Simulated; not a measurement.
A set of 12 reactions (group exchange), with CCSD(T)/CBS values in kJ/mol:

```tsv
reaction	ΔE
`CC[SiH]1[AlH][SiH2]1` + `C#CC=O` → `CC#CC=O` + `C[SiH]1[AlH][SiH2]1`	-36.6
`[CH3][Sn]([CH3])([CH3])[CH3]` + `CSCN` → `CSC(C)N` + `[CH3][SnH]([CH3])[CH3]`	18.6
`C[N](C)[GeH3]` + `[F][GeH2][F]` → `[F][GeH]([F])[GeH3]` + `CNC`	-29.8
`[CH3][In]([NH2])[OH]` + `O=CO` → `[NH2][In]([OH])[C](=O)O` + CH₄	-1.3
`F[Si](F)([SeH])[SeH]` + `C=C(F)Cl` → `C=C(Cl)[SeH]` + `F[Si](F)(F)[SeH]`	-121.9
`B[CH](B)[AlH2]` + `CBCC` → `BB(C)CC` + `B[CH2][AlH2]`	74.2
`[CH3][SnH]([CH3])[SiH3]` + `CC(Cl)Br` → `[CH3][SnH]([SiH3])[Cl]` + `CC(C)Br`	-154.4
`C[SiH](F)[O][AlH2]` + `C=CC` → `C=[C](C)[AlH2]` + `C[SiH](O)F`	166.0
`NB([SiH3])C[SiH3]` + `[AlH2][CH2][SiH3]` → `[SiH3][CH2][AlH][SiH3]` + `CB(N)[SiH3]`	2.8
`CCCl` + `NCF` → `CCC(N)F` + HCl	-37.1
`NC#C[SeH]` + BH₃ → `BC#CN` + H₂Se	-127.6
`BN(C)C=C` + `BC(C)=O` → `BBC(C)=O` + `C=CNC`	166.0
```

Gas-phase electronic energies from the program, PBE0-D4/def2-TZVP geometries. CCSD(T)/CBS adds triple-zeta CCSD(T) − MP2 to the extrapolated MP2 energy (def2 sets, frozen cores). This one scheme is used for every species. Functionals use def2-TZVPP. def2 core potentials past Kr. For Br, Ge, In, Se, Sn outer-core shells are correlated without core-valence functions, which leaves a few kJ/mol of doubt a bond. Scalar relativity is left out up to krypton. One conformer a species, not always the lowest. Close contacts that the SMILES don't draw, and that count in the energies: H···Al 2.01 Å in `B[CH](B)[AlH2]`; O···B 1.75 Å in `BC(C)=O`.

Give the mean, mean absolute and largest difference (level minus CCSD(T)/CBS, kJ/mol) for: PBE-D4, PBE0-D4, ωB97X-V, ωB97M-V, B2PLYP, r2SCAN, HF/def2-TZVPP, MP2/def2-TZVPP, SCS-MP2/def2-TZVPP, CCSD/def2-TZVPP, HF/def2-QZVPP, HF/CBS(def2), MP2/CBS(def2), CCSD/CBS(def2). (An estimate is asked.)

The calculation gave: 
```
             level  mean  mean absolute  largest
            PBE-D4  -4.3           12.1     28.6
           PBE0-D4  -3.4            8.3     23.1
           ωB97X-V  -1.5            4.5     16.2
           ωB97M-V  -0.3            4.2     14.0
            B2PLYP  -2.0            4.5     -7.8
            r2SCAN  -4.3            8.5    -18.9
     HF/def2-TZVPP  -5.5           12.0    -32.5
    MP2/def2-TZVPP   3.6            5.8     16.5
SCS-MP2/def2-TZVPP   2.9            5.2     13.5
   CCSD/def2-TZVPP  -0.6            2.6     -7.1
     HF/def2-QZVPP  -5.5           12.3    -32.5
      HF/CBS(def2)  -5.5           12.4    -32.5
     MP2/CBS(def2)   3.2            5.0     12.9
    CCSD/CBS(def2)  -1.1            2.3     -6.4
```

The largest T1 diagnostic in the set is 0.019, for `BBC(C)=O` (customary mark 0.02).

CCSD(T)/CBS is a level of theory with its own doubt, and the functionals carry their triple-zeta basis error, so these figures describe this set and don't rank the functionals.

Wall-clock times of runs on species here (2 to 17 atoms): PBE-D4/def2-TZVPP single point (48 runs), 0.25 to 4.9 s each on 2 to 4 threads, plus one NVIDIA H100 GPU for 2 of the runs; CCSD(T)/def2-QZVPP single point (5 runs), 0.95 s to 8 min each on 2 threads; B97M-V/def2-TZVPP single point (41 runs), 0.7 to 18 s each on 2 to 4 threads, plus one NVIDIA H100 GPU for one of the runs; wB97M-V/def2-TZVPP single point (48 runs), 0.8 to 24 s each on 2 to 4 threads, plus one NVIDIA H100 GPU for 2 of the runs; PBE0-D4/def2-TZVP relaxation (48 runs), 0.65 s to 1.7 min each on 2 to 4 threads, plus one NVIDIA H100 GPU for 4 of the runs; PBE0-D4/def2-TZVP vibrational analysis (40 runs), 1.5 s to 6 min each on 2 to 4 threads, plus one NVIDIA H100 GPU for 2 of the runs. They ran on various AMD EPYC, Arm Neoverse and Intel Xeon processors (where recorded). Some hosts and some GPUs were shared with other jobs. The program was a development build.
